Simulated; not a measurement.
Results at the PBE0-D4/def2-TZVP geometry: HOMO–LUMO gap (PBE/def2-TZVPP) 3.98 eV; HOMO–LUMO gap (B3LYP/def2-TZVPP) 5.48 eV; HOMO energy (B3LYP/def2-TZVPP) -5.93 eV.

Each molecule was computed in one conformer, which needn't be the lowest.

Problem. Which molecule gave them?
A. `C[SiH2][N]([GeH3])c1ccccc1`
B. `C=C[N]([GeH3])[SiH2]Cl`
C. `BN([SiH3])C=C`
D. `CC[NH][GeH3]`

Solution. A. The others give `CC[NH][GeH3]`: 5.06, 6.76, -6.44; `C=C[N]([GeH3])[SiH2]Cl`: 4.76, 6.33, -6.34; `BN([SiH3])C=C`: 4.41, 5.96, -6.86.

B3LYP here is the variant with VWN-RPA as its local correlation; programs differ in this.

Wall-clock times of runs on species here: PBE0-D4/def2-TZVP vibrational analysis (2 runs), 75 to 81 s each. They ran on one NVIDIA H100 GPU, with 2 threads of AMD EPYC 7R13. Shared hosts and GPUs; development build.
